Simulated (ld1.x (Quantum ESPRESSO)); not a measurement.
Logarithmic derivatives: Am, PAW

Am, PAW, made with ld1.x (Quantum ESPRESSO) 7.5 (LDA (PZ), scalar-relativistic). Core [Xe] 4f14 5d10, reference 5f6 6s2 6p6 6d1 7s2 7p0. Waves: 6s (bound): rcut 2.10, rcutus 2.30 bohr; 7s (bound): rcut 2.10, rcutus 2.30 bohr; 6p (bound): rcut 2.20, rcutus 2.35 bohr; 7p (bound, empty): rcut 2.20, rcutus 2.35 bohr; 6d (bound): rcut 2.05, rcutus 2.75 bohr; 6d channel at 0.4 Ry: rcut 2.05, rcutus 2.75 bohr; 5f (bound): rcut 1.25, rcutus 1.70 bohr; 5f channel at 1.8 Ry: rcut 1.25, rcutus 1.70 bohr. Local part: all-electron potential smoothed inside 1.80 bohr (lloc = -2). Core correction: Bessel-smoothed model core inside 1.55 bohr. Augmentation charge: PSQ, radius 1.30 bohr.

The phase is arctan(r·u′/u) with u = r·R(r), unwrapped; energies in Ry, scanned from -6 to 5 Ry. A pole is an energy at which the radial function vanishes at the test radius. The pseudo phase is shifted by a multiple of π to meet the all-electron one at the reference energy, and phase errors are pseudo minus all-electron; the curves can meet again beyond the range given. Levels narrower than the energy grid can be missing from the lists of poles.

```
channel  radius (bohr)  reference energy (Ry)  poles, all-electron  poles, pseudo  unbroken range about the reference energy with phases within 0.05 rad  phase error 1 Ry above the reference energy (rad)
      s           3.01                  -0.34          -3.95, 2.18    -3.95, 2.08                                                              below 3.1                                             -0.002
      p           3.01                  -0.09          -1.68, 4.02    -1.68, 4.04                                                        the whole range                                             +0.001
      d           3.01                  -0.17                 0.79           0.79                                                              below 2.8                                             -0.000
      f           3.01                  -0.45          -0.38, 3.81    -0.38, 3.81                                                        the whole range                                             +0.000
```

Phases in the p channel:

```csv
E (Ry),all-electron,pseudo
-6.00,1.424,1.424
-5.74,1.420,1.420
-5.48,1.416,1.416
-5.22,1.411,1.411
-4.96,1.405,1.405
-4.70,1.399,1.399
-4.44,1.392,1.392
-4.18,1.385,1.385
-3.92,1.375,1.375
-3.66,1.364,1.364
-3.40,1.350,1.350
-3.14,1.331,1.331
-2.88,1.305,1.305
-2.62,1.261,1.261
-2.36,1.163,1.163
-2.10,0.668,0.668
-1.84,-1.374,-1.374
-1.58,-1.630,-1.630
-1.32,-1.711,-1.711
-1.06,-1.761,-1.760
-0.80,-1.802,-1.802
-0.54,-1.846,-1.846
-0.28,-1.897,-1.897
-0.02,-1.964,-1.964
0.24,-2.061,-2.061
0.50,-2.217,-2.217
0.76,-2.502,-2.502
1.02,-3.028,-3.027
1.28,-3.671,-3.669
1.54,-4.084,-4.083
1.80,-4.302,-4.301
2.06,-4.427,-4.426
2.32,-4.506,-4.505
2.58,-4.561,-4.560
2.84,-4.602,-4.601
3.10,-4.634,-4.633
3.36,-4.660,-4.659
3.62,-4.683,-4.682
3.88,-4.702,-4.701
4.14,-4.720,-4.719
4.40,-4.737,-4.736
4.66,-4.753,-4.752
4.92,-4.770,-4.769
```

Cost: the calculation behind this needed 4.5 s (wall time) on one thread (processor not recorded).
